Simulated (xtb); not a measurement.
Here is a job for xtb.
```
$ xtb mol.xyz --gfn 1 --chrg 1 --uhf 2 --vipea --json

# file mol.xyz
1

Cl     0.00000000     0.00000000     0.00000000
```

Task: Give the vertical ionisation energy (with the method's empirical shift) at the level GFN1-xTB (xtb).

Result: 26.04 eV

Task: Give the vertical electron affinity (with the method's empirical shift) at the level GFN1-xTB.

Result: 12.85 eV
